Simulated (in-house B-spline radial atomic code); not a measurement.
Ionising the radon ion Rn⁺ with different functionals

Computed with a B-spline radial code for spherical atoms: four-component Dirac-Coulomb Hamiltonian, Fermi nucleus of rms radius 5.6915 fm, spin-restricted, spherical fractional occupations for the functionals, and exact exchange of hybrids averaged over the configuration. The ionisation energy is the difference of two self-consistent energies, [Xe] 4f14 5d10 6s2 6p5 → [Xe] 4f14 5d10 6s2 6p4, without Breit or QED terms; ε is the level of the shell that loses the electron (mean over j). The electron is taken from both j subshells in proportion to 2j + 1, so the result is a j average, not the step between ground levels.

```
   method                    rung  ΔSCF (eV)  -ε(6p) (eV)
    B97-1           global hybrid      20.60        17.20
    B3LYP           global hybrid          ?            ?
    wB97X  range-separated hybrid          ?            ?
CAM-B3LYP  range-separated hybrid      20.70        18.84
```

(1) What does wB97X give?

(2) What does B3LYP give?

(3) Among the functionals, which spreads more, the ΔSCF values or the orbital energies?

(4) How do they compare with the NIST value?

## Answers

(1) ΔSCF 20.50 eV, and -ε(6p) = 19.74 eV.

(2) ΔSCF 20.70 eV, and -ε(6p) = 17.23 eV.

(3) The orbital energies: ΔSCF values span about 0.20 eV and the orbital energies 2.55 eV; here energy differences depend much less on the functional than eigenvalues do.

(4) NIST lists 18.99 eV ± 0.06 (tabulated theory, ground level to ground level). Errors run from +1.51 to +1.71 eV. The correlated functionals all miss on the same side by more than they spread, so the cause is common to them (Breit-QED terms, spin polarisation, the choice among j levels, multiplet and fine-structure energies, or a listed next ion that isn't the cheapest removal here) and closeness doesn't rank the functionals.

Run times: 4 timed runs behind this needed 5.6 to 27 s of wall time each, on one thread (processor not recorded).
